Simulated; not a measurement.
The gradient vanishes at this geometry of Si2Br2 (point group D2h).

```xyz
4

Si     0.0000     0.0000    -1.7940
Si     0.0000     0.0000     1.7940
Br     1.6072     0.0000     0.0000
Br    -1.6072     0.0000     0.0000
```
Charge 0, spin multiplicity 1.

Problem. A frequency calculation with PBE0-D3(BJ)/def2-TZVP, restricted follows. What does it show?

Solution. Minimum. Modes (cm⁻¹): 145, 157, 254, 256, 260, 339. The finite-difference Hessian keeps the D3 coordination weights fixed. Another start of this set ends 54.0 kcal/mol lower at this level (three-dimensional, 5 bonds (2 Br with 2 neighbours, 2 Si with 3 neighbours); C2v). The multiplicity was held at 1; other spin states were not compared, and one may lie lower.
